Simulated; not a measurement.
`C=C[CH2][GeH2][F]` + `CC1CO1` → `C=CC1(C)CO1` + `[CH3][GeH2][F]`  (formal exchange of groups at a C–C bond)

Program: an electronic-structure code. Geometries: PBE0-D4/def2-TZVP. ΔE: electronic, gas phase. CBS: MP2 limit from def2 TZ/QZ plus the TZ coupled-cluster correction, frozen cores. DFT in def2-TZVPP. B3LYP here is the variant with VWN-RPA as its local correlation; programs differ in this. For Ge outer-core shells are correlated without core-valence functions, which leaves a few kJ/mol of doubt a bond. Scalar relativity is left out up to krypton. One conformer a species, not always the lowest.

| level | ΔE (kJ/mol) | difference from CCSD(T)/CBS |
| --- | --- | --- |
| PBE-D4 | -11.7 | 3.6 |
| PBE0-D4 | -12.1 | 3.2 |
| B3LYP-D4 | -12.5 | 2.8 |
| ωB97X-V | -14.8 | 0.5 |
| B2PLYP | -13.2 | 2.1 |
| PBE | -10.1 | 5.2 |
| PBE0 | -10.7 | 4.6 |
| HF/def2-TZVPP | -11.1 | 4.2 |
| SCS-MP2/def2-TZVPP | -15.8 | -0.5 |
| CCSD/def2-TZVPP | -14.8 | 0.5 |
| CCSD(T)/CBS | -15.3 | 0 |

Largest T1 diagnostic among the species: 0.011.

In def2-TZVPP, CCSD(T) changes the Hartree–Fock value by −5.0 kJ/mol (the triples alone add −1.3 kJ/mol) and MP2 changes it by −6.1 kJ/mol.

CCSD(T)/CBS has its own doubt, a few kJ/mol and more with outer-core shells, so smaller differences from it don't rank the levels.

Wall times of runs on species here (8 to 14 atoms): PBE-D4/def2-TZVPP single point (4 runs), 1.9 to 4.4 s each; CCSD(T)/def2-TZVPP single point (4 runs), 52 s to 7.9 min each. They ran on 2 to 4 threads of Arm Neoverse V1 or Intel Xeon Platinum 8375C (where recorded). Some hosts were shared with other jobs. The program was a development build.
